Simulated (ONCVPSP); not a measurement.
**What one change does to a pseudopotential (Pa (Z = 91), ONCV)**

protactinium (Pa), optimised norm-conserving Vanderbilt (ONCV), made with ONCVPSP 4.0.1 (PBEsol, scalar-relativistic). Core [Xe] 4f14 5d10, reference 5f2 6s2 6p6 6d1 7s1.75 (charge +0.25). Waves: 6s+7s: rc 2.20 bohr, ncon 4, nbas 7, qcut 4.8 1/bohr, 2 projectors; 6p: rc 2.05 bohr, ncon 5, nbas 8, qcut 4.5 1/bohr, 2 projectors, debl 3.5 Ha; 6d: rc 4.00 bohr, ncon 3, nbas 7, qcut 4.1 1/bohr, 2 projectors, debl 1.4 Ha; 5f: rc 1.45 bohr, ncon 3, nbas 8, qcut 8 1/bohr, 2 projectors, debl 2.9 Ha. Local part: polynomial inside 1.20 bohr (lpopt 5, dvloc0 1 Ha). Core correction: none.

All-electron outer shells of the reference configuration (PBEsol, scalar-relativistic, ld1.x):

```
shell  level (eV)  outermost node (bohr)  outermost maximum (bohr)
   5d      -94.46                   0.43                      0.82
   6s      -47.13                   0.80                      1.39
   6p      -23.81                   0.91                      1.65
   7s       -5.38                   1.79                      3.50
   5f       -3.76                   0.45                      1.11
   6d       -3.67                   1.10                      2.46
```

Change: reference 5f2 6s2 6p6 6d1 7s1.5 7p0.5; wave 6p: rc 2.05 bohr, ncon 5, nbas 8, qcut 4.5 1/bohr, 2 projectors, debl 3.5 Ha becomes 6p+7p: rc 2.05 bohr, ncon 5, nbas 8, qcut 4.5 1/bohr, 2 projectors.

Cutoffs: the cutoffs (Ha) at which the residual kinetic energy of the hardest occupied pseudo-wave falls to 1 and 0.1 mHa per electron; they do not see the model core or the augmentation charge, which bear on the density cutoff. Errors are all-electron minus pseudo energies relative to the spin-unpolarised reference configuration.

**Question.** What does the change do?

**Answer.** The potential gets neither clearly harder nor softer (50 Ha and 164 Ha → 50 Ha and 164 Ha); the bound ghosts move from s to p, s; the lowest positive-energy flag moves from p at 26.0 eV to d at 69.4 eV; the number of tests with a reliable result goes from 4 to 3; the range in which the p phases agree widens (upper end 0.9 → at the end of the scan).

```csv
quantity,base,changed
"cutoff, loose",50 Ha,50 Ha
"cutoff, tight",164 Ha,164 Ha
loose cutoff by channel,"s 9.6 Ha, p 29 Ha, d 4.4 Ha, f 50 Ha","s 9.6 Ha, p 29 Ha, d 4.4 Ha, f 50 Ha"
bound ghosts,s,"s, p"
GHOST(+) flags under 300 eV,"p at 26.0 eV, d at 69.5 eV",d at 69.4 eV
tests with a reliable result,4 of 4,3 of 4
s: phases at 2.23 bohr within 0.05 rad from the reference energy up to (Ha; the scan ends near 5),to the end of the scan,to the end of the scan
p: phases at 2.08 bohr within 0.05 rad from the reference energy up to (Ha; the scan ends near 5),0.9,to the end of the scan
d: phases at 4.06 bohr within 0.05 rad from the reference energy up to (Ha; the scan ends near 5),2.2,2.2
f: phases at 1.47 bohr within 0.05 rad from the reference energy up to (Ha; the scan ends near 5),to the end of the scan,to the end of the scan
```

 A true bound ghost makes a file unfit for plane-wave use even where its test errors are small: the radial tests pick states by their node count and pass the ghost by.

Timing: of two timed runs behind this, the shorter took 6.4 s of wall time and the longer 6.7 s, on one thread (processor not recorded).
